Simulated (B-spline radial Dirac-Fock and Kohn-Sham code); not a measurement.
**Photoelectron lines of Db⁺ at 892 eV**

System: the Db⁺ ion, configuration [Rn] 5f14 6d2 7s2 (predicted ground configuration).

Calculated with a radial atomic solver, using a relativistic central-field model (Hartree-Slater potential of the initial state, Latter tail, multipole expansion of the photon field, Dirac-Fock thresholds). The asymmetry parameter β is from the dipole term alone. Kinetic energies are from the vacuum level. Open shells are spread statistically over j, without multiplet splitting.

```tsv
subshell	electrons	binding (eV)	kinetic (eV)	σ (kb)	β
N6 (4f5/2)	6	766.4	125.6	1420	0.78
N7 (4f7/2)	8	742.5	149.5	?	?
O1 (5s)	2	589.2	302.8	22.6	0.30
O2 (5p1/2)	2	493.6	398.4	15.4	-0.01
O3 (5p3/2)	4	360.7	531.3	90.9	0.34
O4 (5d3/2)	4	220.3	671.7	82.0	0.05
O5 (5d5/2)	6	200.6	691.4	137	0.67
O6 (5f5/2)	6	39.62	852.4	161	0.71
O7 (5f7/2)	8	36.38	855.6	208	0.78
P1 (6s)	2	103.4	788.6	6.05	0.73
P2 (6p1/2)	2	70.55	821.4	3.48	0.19
P3 (6p3/2)	4	46.69	845.3	16.1	0.65
P4 (6d3/2)	0.8	14.68	877.3	1.49	0.31
P5 (6d5/2)	1.2	13.74	878.3	2.21	0.88
Q1 (7s)	2	14.96	877.0	0.766	0.80
```

**Question.** What are σ and β for N7 (4f7/2)?

**Answer.** σ = 2070 kb, the largest of all subshells and 49 % of the total, and β = 0.59.

Run: 12 s of CPU time on 1 thread of Neoverse-N1 (shared host), peak memory 0.49 GiB.
